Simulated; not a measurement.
Geometry optimisation, RHF/def2-SVP.

The input (input.yaml):

```yaml
crystal:
  periodic: [false, false, false]
  atoms:
    - { symbol: Sn, position_ang: [-0.916376, 0.067624, 0.724383] }
    - { symbol: H, position_ang: [1.821241, 0.194319, 1.810865] }
    - { symbol: Cl, position_ang: [2.687207, -0.097534, 0.857366] }
    - { symbol: O, position_ang: [-1.256614, 1.504307, -0.572042] }
    - { symbol: H, position_ang: [-1.468578, 1.24523, -1.458912] }
    - { symbol: O, position_ang: [-1.307028, -1.346673, -0.604559] }
    - { symbol: H, position_ang: [-1.233552, -2.263672, -0.390701] }
basis:
  gaussian: { orbitals: def2-SVP }
hamiltonian:
  xc: hf
relax:
  f_tol: 0.03
  max_steps: 50
output:
  orbitals: {}
```

Launched with:

```bash
$ dft run input.yaml --threads 1 --pin off --max-ram 2048MiB --backend cpu --events-out ev --progress --plain --runs-dir out
```

Task: Where does it end, and by what steps?

Result: The run ended unconverged. The force dipped under the threshold on the way, but the program's further checks kept it going. After 49 steps the energy has fallen by 0.406 eV; O4 moved furthest, 1.57 Å.

| step | energy less start (eV) | largest force component (eV/Å) | accepted |
| --- | --- | --- | --- |
| 0 | 0.0000 | 1.186 | yes |
| 2 | -0.0995 | 0.545 | yes |
| 4 | -0.1140 | 0.284 | yes |
| 6 | -0.1389 | 0.281 | yes |
| 8 | -0.1443 | 0.062 | yes |
| 10 | -0.1469 | 0.094 | yes |
| 12 | -0.1499 | 0.312 | yes |
| 14 | -0.1518 | 0.215 | yes |
| 16 | -0.1541 | 0.086 | yes |
| 18 | -0.1559 | 0.137 | yes |
| 20 | -0.1588 | 0.048 | yes |
| 22 | -0.1529 | 0.691 | no |
| 24 | -0.1611 | 0.027 | yes |
| 26 | -0.1607 | 0.676 | no |
| 28 | -0.1688 | 0.133 | yes |
| 30 | -0.1676 | 1.032 | no |
| 32 | -0.1848 | 0.178 | yes |
| 34 | -0.1958 | 1.160 | yes |
| 36 | -0.2642 | 0.345 | yes |
| 38 | -0.3291 | 0.489 | yes |
| 40 | -0.3524 | 0.636 | yes |
| 42 | -0.3806 | 0.025 | yes |
| 44 | -0.3875 | 0.358 | yes |
| 46 | -0.3969 | 0.099 | yes |
| 48 | -0.4033 | 0.198 | yes |
| 49 | -0.4059 | 0.128 | yes |

```xyz
7
Properties=species:S:1:pos:R:3
Sn -1.174 -0.795 0.899
H 1.583 1.064 0.752
Cl 2.674 1.073 1.439
O -0.093 0.626 0.017
H -0.200 0.705 -0.924
O -1.927 -1.326 -0.857
H -2.537 -2.042 -0.960
```

The run took 100 s on 1 thread of Arm Neoverse V2 (shared host), peak memory 0.17 GiB.
